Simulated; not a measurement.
Ba+, configuration [Xe] 6s1. All-electron calculation, scalar-relativistic Kohn-Sham, LDA (Slater exchange, VWN5 correlation), spin-polarised, spherical densities, point nucleus; open shells are filled with parallel spins first (spin-orbit coupling, left out, can overturn this in heavy ions). Program: a radial shooting solver on a logarithmic mesh with Libxc functionals.

Normalised radial functions P(r) = r R(r), r in bohr:

r,5s up,6s down,5d up
0.004117,0.0930,0.0337,0.0001
0.005625,0.1120,0.0405,0.0001
0.007623,0.1290,0.0467,0.0003
0.01033,0.1399,0.0506,0.0007
0.014,0.1377,0.0499,0.0015
0.01913,0.1121,0.0406,0.0035
0.02592,0.0555,0.0200,0.0076
0.03513,-0.0344,-0.0125,0.0158
0.04762,-0.1412,-0.0511,0.0311
0.06505,-0.2207,-0.0799,0.0580
0.08816,-0.1995,-0.0720,0.0961
0.1195,-0.0359,-0.0126,0.1390
0.1619,0.2091,0.0761,0.1642
0.2212,0.3343,0.1205,0.1339
0.2998,0.1328,0.0457,0.0238
0.4063,-0.2925,-0.1085,-0.1381
0.5507,-0.4958,-0.1749,-0.2520
0.7523,-0.1236,-0.0250,-0.2034
1.02,0.5399,0.2118,0.0207
1.382,0.9164,0.2735,0.3151
1.873,0.7788,0.0432,0.5380
2.559,0.3920,-0.3299,0.6019
3.467,0.1200,-0.5484,0.5096
4.699,0.0202,-0.5017,0.3308
6.369,0.0015,-0.2867,0.1509
8.701,0.0000,-0.0914,0.0405
11.79,0.0000,-0.0150,0.0059

5s up: eigenvalue -39.553 eV, 4 radial nodes at r = 0.0316, 0.125, 0.332, 0.798 bohr, <r> = 1.63 bohr, 90 % of the charge inside 2.36 bohr. 6s down (empty): eigenvalue -7.437 eV, 5 radial nodes at r = 0.0316, 0.125, 0.330, 0.777, 1.94 bohr, <r> = 4.30 bohr, 90 % of the charge inside 6.21 bohr. 5d up (empty): eigenvalue -7.418 eV, 2 radial nodes at r = 0.314, 0.997 bohr, <r> = 3.12 bohr, 90 % of the charge inside 4.85 bohr.

Time and hardware: the run behind this took 0.33 s (wall time) on one thread (processor not recorded).
